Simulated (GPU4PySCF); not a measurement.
Hf(Cp)2(Cl)2 (C₁₀H₁₀Cl₂Hf), SMILES [Cl][Hf+2][Cl].c1cc[cH-]c1.c1c[cH-]cc1 (of its parts, which are bonded in the computed structure), neutral, multiplicity 1.

The structure is a stationary point at ωB97X-D3(BJ)/def2-TZVP. The spin state was assumed, not searched. The isomer is the one that the SMILES or the coordinates give; other isomers of the formula were not compared. The def2 effective core potentials stand for the cores of Hf; spin–orbit coupling is left out.

These are ωB97M-V/def2-TZVPD (GPU4PySCF) values and carry that method's errors.

Isolated molecule, no solvent.

```json
{
  "total_energy": "-1355.62878 hartree",
  "highest_occupied_level": "-9.01 eV",
  "lowest_empty_level": "0.42 eV",
  "orbital_gap": "9.43 eV",
  "dipole_moment": "4.57 D",
  "quadrupole, principal values (traceless, Buckingham form, about the centre of nuclear charge)": "-1.94, -0.64, 2.58 D·Å",
  "mean_static_polarisability": "163.5 bohr³ (24.23 Å³)",
  "polarisability_principal_values": "160.8, 161.3, 168.4 bohr³"
}
```
